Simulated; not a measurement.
All-electron atom: Zn4+ in [Ar] 3d7 4s1 (not the ground configuration). All-electron calculation, scalar-relativistic Kohn-Sham, PBEsol, spin-polarised, spherical densities, finite nucleus; open shells are filled with parallel spins first; Fermi nuclear charge, rms radius 3.9283 fm. Program: a radial shooting solver on a logarithmic mesh with Libxc functionals.

Normalised radial functions P(r) = r R(r), r in bohr:

r	3p up	4s up
0.003642	0.0045	0.0529
0.004705	0.0072	0.0656
0.006127	0.0117	0.0812
0.007914	0.0187	0.0983
0.01022	0.0297	0.1170
0.01331	0.0476	0.1363
0.0172	0.0741	0.1527
0.02221	0.1137	0.1627
0.02869	0.1709	0.1608
0.03736	0.2527	0.1390
0.04826	0.3557	0.0916
0.06234	0.4769	0.0147
0.08118	0.6022	-0.0903
0.1049	0.6874	-0.1969
0.1355	0.6814	-0.2710
0.1764	0.5155	-0.2626
0.2278	0.1645	-0.1366
0.2943	-0.3388	0.0915
0.3832	-0.8807	0.3407
0.495	-1.2370	0.4516
0.6395	-1.2871	0.3208
0.8327	-1.0336	-0.0561
1.076	-0.6501	-0.5023
1.389	-0.3107	-0.8136
1.809	-0.1028	-0.8390
2.337	-0.0230	-0.6019
3.019	-0.0030	-0.2977
3.931	-0.0002	-0.0911
5.078	0.0000	-0.0165

3p up: eigenvalue -160.17 eV, 1 radial node at r = 0.249 bohr, <r> = 0.687 bohr, 90 % of the charge inside 1.05 bohr. 4s up: eigenvalue -53.885 eV, 3 radial nodes at r = 0.0649, 0.268, 0.806 bohr, <r> = 1.79 bohr, 90 % of the charge inside 2.58 bohr.

Run time: the calculation behind this took 0.24 s on one thread (processor not recorded).
